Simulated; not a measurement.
Results of a calculation; reference values are marked as such.
All-electron atom: neutral nitrogen in [He] 2s2 2p3.

Code: a radial shooting solver on a logarithmic mesh with Libxc functionals. Model: scalar-relativistic Kohn-Sham, Wu-Cohen GGA, spin-polarised, spherical densities, finite nucleus; open shells are filled with parallel spins first; Fermi nuclear charge, rms radius 2.5582 fm.

Energy parts (eV):
| part | energy |
|---|---|
| total | -1481.972 |
| kinetic | 1479.405 |
| electron-nucleus | -3491.513 |
| Hartree | 709.826 |
| exchange-correlation | -179.690 |

Orbitals (lengths in bohr, moments of r in powers of bohr; r(90%) holds 90 % of the orbital's charge):
\begin{tabular}{lrrrrr}
orbital & occ. & eigenvalue (eV) & <r^4> & r(90%) & <r^2> \\ \hline
1s up & 1 & -383.5159 & 0.01365 & 0.414 & 0.07195 \\
1s down & 1 & -381.8305 & 0.01334 & 0.411 & 0.07122 \\
2s up & 1 & -19.7750 & 8.422 & 2.09 & 2.069 \\
2s down & 1 & -15.1247 & 10.77 & 2.21 & 2.286 \\
2p up & 3 & -8.3020 & 18.34 & 2.48 & 2.680 \\
2p down & 0 & -3.9366 & 42.46 & 2.99 & 3.788 \\
\end{tabular}

The highest occupied level is 2p up at -8.302 eV. The electron density at the nucleus is 210.9 e/bohr^3 (large components only). Spin moment in Bohr magnetons: 3. The spin density at the nucleus is -0.0877 e/bohr^3 (1s -0.5900, 2s 0.5022). Summed over all electrons, <r^2> = 12.54 bohr^2, which gives a Langevin (diamagnetic) susceptibility term of -9.93 x 10^-6 cm^3/mol. The density falls to 0.001 e/bohr^3 at r = 3.41 bohr.

Cost: the calculation behind this took 0.11 s on one thread (processor not recorded).
